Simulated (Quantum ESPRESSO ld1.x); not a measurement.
The run below uses ld1.x (Quantum ESPRESSO 7.5).

```
 &input
    atom='Np',
    iswitch=1,
    rel=2,
    dft='PZ',
    config='[Hg] 5f1 6p4',
    rel_dist='average',
    verbosity='high',
    lsmall=.true.,
    prefix='ld1',
    max_out_wfc=37,
    file_charge='ld1.rho',
 /
```

Command: `OMP_NUM_THREADS=1 ld1.x < ld1.in > ld1.out`

Output (excerpt):

```
     Program LD1 v.7.5 starts

     --------------------------- All-electron run ----------------------------

     dirac relativistic calculation

     atomic number is 93.00
     dft =PZ   lsd =0 sic =0 latt =0  beta=0.20 tr2=1.0E-14
     Exchange-correlation= PZ
                           (   1   1   0   0   0   0   0)
     mesh =2143 r(mesh) =  99.82319 a.u. xmin = -8.00 dx = 0.00800
     1 Ry =  13.60569312 eV, c = 137.03599908

     n l j   nl                  e(Ry)          e(Ha)          e(eV)
     Spin orbit split results
     1 0 0.5 1S 1( 2.00)   -8743.584960199   -4371.792480100-118962.5337633
     2 0 0.5 2S 1( 2.00)   -1646.436522933    -823.218261466 -22400.9100775
     2 1 0.5 2P 1( 2.00)   -1588.412102771    -794.206051385 -21611.4476231
     2 1 1.5 2P 1( 4.00)   -1291.637025902    -645.818512951 -17573.6170007
     3 0 0.5 3S 1( 2.00)    -423.268735117    -211.634367558  -5758.8645186
     3 1 0.5 3P 1( 2.00)    -396.923526668    -198.461763334  -5400.4196971
     3 1 1.5 3P 1( 4.00)    -328.350684141    -164.175342071  -4467.4386451
     4 0 0.5 4S 1( 2.00)    -114.615387155     -57.307693577  -1559.4217848
     4 1 0.5 4P 1( 2.00)    -102.727586387     -51.363793194  -1397.6800157
     4 1 1.5 4P 1( 4.00)     -84.718087284     -42.359043642  -1152.6482976
     3 2 1.5 3D 1( 4.00)    -286.825521870    -143.412760935  -3902.4600304
     3 2 2.5 3D 1( 6.00)    -272.996587421    -136.498293710  -3714.3077921
     5 0 0.5 5S 1( 2.00)     -31.904723303     -15.952361652   -434.0858744
     5 1 0.5 5P 1( 2.00)     -27.226745265     -13.613372632   -370.4387408
     5 1 1.5 5P 1( 4.00)     -22.822118706     -11.411059353   -310.5107435
     4 2 1.5 4D 1( 4.00)     -65.844853716     -32.922426858   -895.8648734
     4 2 2.5 4D 1( 6.00)     -62.544083876     -31.272041938   -850.9556119
     6 0 0.5 6S 1( 2.00)     -10.836986832      -5.418493416   -147.4447172
     5 2 1.5 5D 1( 4.00)     -15.933366887      -7.966683444   -216.7845003
     5 2 2.5 5D 1( 6.00)     -15.260611607      -7.630305804   -207.6311984
     4 3 2.5 4F 1( 6.00)     -37.712142623     -18.856071311   -513.0998395
     4 3 3.5 4F 1( 8.00)     -36.842572827     -18.421286413   -501.2687397
     5 3 2.5 5F 1( 0.43)      -7.767340587      -3.883670293   -105.6800524
     5 3 3.5 5F 1( 0.57)      -7.663579890      -3.831789945   -104.2683162
     6 1 0.5 6P 1( 1.33)      -9.275115152      -4.637557576   -126.1943704
     6 1 1.5 6P 1( 2.67)      -8.265819278      -4.132909639   -112.4622005
     Averaged results
     1 0     1S 1( 2.00)   -8743.584960199   -4371.792480100-118962.5337633
     2 0     2S 1( 2.00)   -1646.436522933    -823.218261466 -22400.9100775
     2 1     2P 1( 6.00)   -1390.562051525    -695.281025762 -18919.5605415
     3 0     3S 1( 2.00)    -423.268735117    -211.634367558  -5758.8645186
     3 1     3P 1( 6.00)    -351.208298317    -175.604149158  -4778.4323291
     4 0     4S 1( 2.00)    -114.615387155     -57.307693577  -1559.4217848
     4 1     4P 1( 6.00)     -90.721253652     -45.360626826  -1234.3255369
     3 2     3D 1(10.00)    -278.528161200    -139.264080600  -3789.5686874
     5 0     5S 1( 2.00)     -31.904723303     -15.952361652   -434.0858744
     5 1     5P 1( 6.00)     -24.290327559     -12.145163779   -330.4867426
     4 2     4D 1(10.00)     -63.864391812     -31.932195906   -868.9193165
     6 0     6S 1( 2.00)     -10.836986832      -5.418493416   -147.4447172
     5 2     5D 1(10.00)     -15.529713719      -7.764856860   -211.2925192
     4 3     4F 1(14.00)     -37.215245596     -18.607622798   -506.3392111
     5 3     5F 1( 1.00)      -7.708048760      -3.854024380   -104.8733460
     6 1     6P 1( 4.00)      -8.602251236      -4.301125618   -117.0395905

     final scf error:  5.9E-15 reached in  27 iterations

     Etot =  -57701.128799 Ry,  -28850.564399 Ha, -785063.851283 eV

     Ekin =   71239.818260 Ry,   35619.909130 Ha,  969267.105377 eV
     Encl = -148786.747509 Ry,  -74393.373755 Ha,-2024346.827381 eV
     Eh   =   20785.224606 Ry,   10392.612303 Ha,  282797.387475 eV
     Exc  =    -939.424154 Ry,    -469.712077 Ha,  -12781.516755 eV
```

Run on one thread of a shared host, so times are rough (Intel(R) Xeon(R) Processor @ 2.60GHz): 0.76 s of CPU time, 0.85 s wall, 27 iterations on 2143 mesh points.
